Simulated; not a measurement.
Results of a calculation; reference values are marked as such.
Problem. Ionisation of the plutonium ion Pu3+, [Rn] 5f5, to Pu4+, [Rn] 5f4, under several functionals. Scalar-relativistic Kohn-Sham, spin-polarised, spherical densities, finite nucleus; open shells are filled with parallel spins first (spin-orbit coupling, left out, can overturn this in heavy ions); a radial shooting solver on a logarithmic mesh with Libxc functionals. The NIST Atomic Spectra Database gives 35.0 eV (semi-empirical). Rank these functionals by the error of their Delta-SCF ionisation energy: exchange-only r2SCAN; SOGGA; exchange-only LDA; B86b exchange with PBE correlation; Wu-Cohen GGA; LDA (Slater exchange, Perdew-Zunger correlation); BP86; PBE.

Solution. From best to worst: exchange-only LDA 35.431 eV (+0.431); exchange-only r2SCAN 35.480 eV (+0.480); SOGGA 36.710 eV (+1.710); PBE 36.783 eV (+1.783); Wu-Cohen GGA 36.784 eV (+1.784); B86b exchange with PBE correlation 36.795 eV (+1.795); BP86 36.829 eV (+1.829); LDA (Slater exchange, Perdew-Zunger correlation) 36.899 eV (+1.899). Open shells are spherical and high-spin; term and fine-structure splittings are not resolved. Spin-orbit splitting is averaged out at the scalar-relativistic level.

Time and hardware: 16 timed runs behind this took 0.3 to 0.35 s of wall time each (median 0.35 s), on one thread (processor not recorded).
